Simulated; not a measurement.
Pt, configuration [Xe] 4f14 5d9 7s1 (not the ground configuration).

Calculated with a radial shooting solver on a logarithmic mesh with Libxc functionals: scalar-relativistic Kohn-Sham, BLYP, spin-polarised, spherical densities, point nucleus; open shells are filled with parallel spins first (spin-orbit coupling, left out, can overturn this in heavy ions).

Energy parts (hartree):
| part | energy |
|---|---|
| total | -18414.2778 |
| kinetic | 20543.2962 |
| electron-nucleus | -45751.6593 |
| Hartree | 7149.1093 |
| exchange-correlation | -355.0239 |

Orbitals (lengths in bohr, moments of r in powers of bohr; r(max) is where P^2 peaks):
| orbital | occ. | eigenvalue (hartree) | r(max) | <r> |
|---|---|---|---|---|
| 1s up | 1 | -2883.037 | 0.01061 | 0.01714 |
| 1s down | 1 | -2883.037 | 0.01061 | 0.01714 |
| 2s up | 1 | -506.6039 | 0.06121 | 0.07234 |
| 2s down | 1 | -506.6015 | 0.06121 | 0.07234 |
| 2p up | 3 | -439.0193 | 0.05058 | 0.06522 |
| 2p down | 3 | -439.0173 | 0.05058 | 0.06522 |
| 3s up | 1 | -119.1134 | 0.1726 | 0.1871 |
| 3s down | 1 | -119.1124 | 0.1726 | 0.1871 |
| 3p up | 3 | -99.43744 | 0.1717 | 0.1882 |
| 3p down | 3 | -99.43643 | 0.1717 | 0.1882 |
| 3d up | 5 | -78.11640 | 0.1398 | 0.1704 |
| 3d down | 5 | -78.11467 | 0.1398 | 0.1704 |
| 4s up | 1 | -25.71445 | 0.3897 | 0.4150 |
| 4s down | 1 | -25.71205 | 0.3898 | 0.4150 |
| 4p up | 3 | -19.26322 | 0.4100 | 0.4419 |
| 4p down | 3 | -19.26097 | 0.4100 | 0.4419 |
| 4d up | 5 | -11.43479 | 0.4181 | 0.4683 |
| 4d down | 5 | -11.43219 | 0.4181 | 0.4682 |
| 5s up | 1 | -3.91464 | 0.8688 | 0.9527 |
| 5s down | 1 | -3.89822 | 0.8681 | 0.9517 |
| 4f up | 7 | -2.73725 | 0.3849 | 0.5165 |
| 4f down | 7 | -2.73343 | 0.3848 | 0.5161 |
| 5p up | 3 | -2.23238 | 0.9781 | 1.105 |
| 5p down | 3 | -2.21202 | 0.9770 | 1.104 |
| 5d up | 5 | -0.39551 | 1.262 | 1.649 |
| 5d down | 4 | -0.37396 | 1.262 | 1.665 |
| 7s up | 1 | -0.05536 | 7.218 | 8.151 |

The highest occupied level is 7s up at -1.507 eV. Spin moment in Bohr magnetons: 2. The density falls to 0.001 e/bohr^3 at r = 3.90 bohr. Summed over all electrons, <r^2> = 123.1 bohr^2, which gives a Langevin (diamagnetic) susceptibility term of -97.5 x 10^-6 cm^3/mol.

Cost: the calculation behind this took 0.41 s of wall time on one thread (processor not recorded).
